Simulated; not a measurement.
Results of a calculation; reference values are marked as such.
Question: Coulomb parameter of the 4f shell of the europium ion Eu+ in the model configuration [Xe] 4f7 6s1, as a second difference U = [E(n + 0.25) + E(n - 0.25) - 2 E(n)] / (0.25)^2 with all orbitals relaxed. "Bare": the charge of the atom changes with n. "Screened": the 6s shell takes up the change at fixed total charge, which measures U(4f,4f) + U(6s,6s) - 2 U(4f,6s). Code: a radial shooting solver on a logarithmic mesh with Libxc functionals. Model: Dirac Kohn-Sham, BLYP, spin-unpolarised, spherical densities, finite nucleus; open shells are shared between the two j in proportion to 2j + 1; Fermi nuclear charge, rms radius 5.1115 fm. Estimate both.

Answer: U(bare) = 13.692 eV, U(screened by 6s) = 5.525 eV.

Timing: 5 timed runs behind this took 0.15 to 0.16 s of wall time each (median 0.16 s), on one thread (processor not recorded).
